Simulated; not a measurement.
One geometry of C₂₃⁻, several levels of theory.

```yaml
crystal:
  periodic: [false, false, false]
  atoms:
    - {symbol: C, position_ang: [2.270116, -6.890806, 0.492295]}
    - {symbol: C, position_ang: [0.530973, 0.645027, -0.024461]}
    - {symbol: C, position_ang: [2.006502, -5.588070, 0.404436]}
    - {symbol: C, position_ang: [1.090568, -1.864406, 0.149250]}
    - {symbol: C, position_ang: [-0.996649, 8.201214, -0.558266]}
    - {symbol: C, position_ang: [-1.236162, 9.480502, -0.649818]}
    - {symbol: C, position_ang: [-3.225714, -10.170499, 0.607920]}
    - {symbol: C, position_ang: [-0.002934, 3.159291, -0.200456]}
    - {symbol: C, position_ang: [-0.760047, 6.954040, -0.469049]}
    - {symbol: C, position_ang: [-0.511114, 5.678342, -0.378439]}
    - {symbol: C, position_ang: [1.375546, -3.099632, 0.234019]}
    - {symbol: C, position_ang: [0.257223, 1.915669, -0.113190]}
    - {symbol: C, position_ang: [-1.930619, 13.280540, -0.923198]}
    - {symbol: C, position_ang: [1.586211, -8.206537, 0.564894]}
    - {symbol: C, position_ang: [1.679253, -4.369018, 0.320776]}
    - {symbol: C, position_ang: [2.973870, -8.087974, 0.581079]}
    - {symbol: C, position_ang: [0.803882, -0.595059, 0.061723]}
    - {symbol: C, position_ang: [0.367879, -8.742288, 0.578001]}
    - {symbol: C, position_ang: [-2.035068, -9.686203, 0.597491]}
    - {symbol: C, position_ang: [-1.701662, 12.017599, -0.832117]}
    - {symbol: C, position_ang: [-0.813112, -9.190612, 0.586644]}
    - {symbol: C, position_ang: [-1.465442, 10.726628, -0.739357]}
    - {symbol: C, position_ang: [-0.263510, 4.432232, -0.290157]}
basis:
  gaussian: {orbitals: def2-TZVP, fitting: {mean_field: def2-universal-jkfit}, initial_orbitals: start.molden}
total_charge: -1
magnetization: {spin_polarized: true, initial_magnetization: 1}
hamiltonian: {xc: {name: B3LYP}, dispersion: d4}
scf: {omitted_lower_state_checks: [starts]}
output: {orbitals: {seedname: orbitals}}
```

The file start.molden holds the orbitals of an earlier run on this structure, at another level or in another basis.

```sh
$ dft run in.yaml --threads 2 --pin off --events-out ev --progress --plain --max-ram 22528MiB --backend cuda --devices 0, --max-vram 18GiB
```

It prints (some lines left out):

```
Functional definition: B3LYP
1725 factors; integrals over basis functions are off by at most 3.0e-1 eV
mean field evaluation 1: about -23838.0336 eV, gradient 9.0e0 eV
mean field evaluation 2: about -23838.2890 eV, gradient 2.4e-1 eV
mean field evaluation 4: about -23838.3102 eV, gradient 9.6e-2 eV
mean field evaluation 8: about -23838.3106 eV, gradient 4.3e-5 eV
mean field evaluation 16: about -23838.3106 eV, gradient 1.1e-5 eV
mean field -23838.31061104 eV, -876.0417567686 hartree, gradient 1.1e-5 eV, S^2 0.866983; 0 other end points of the search recorded, 0 dependent functions left out
reference -23838.31131201 eV, -876.0417825287 hartree; 70, 69 occupied and 643, 644 virtual orbitals, 1725 factors
Total energy: -23839.47017808 eV, -876.0843700713 hartree
Checks for a lower state left out: starts
```

Run time 8.5 s (2 threads of AMD EPYC 7R13 on a shared host and a share (18 GiB) of an NVIDIA H100 80GB HBM3), peak host memory 1.3 GiB.

Geometry: r2SCAN-D4/def2-SVP.

B3LYP takes the VWN-RPA correlation. Single mean-field runs in def2-TZVP are fitted with def2-universal-jkfit. Another isomer (doublet) lies 1.82 eV lower at PBE0-D4/def2-TZVP; other spin states weren't run for this one.
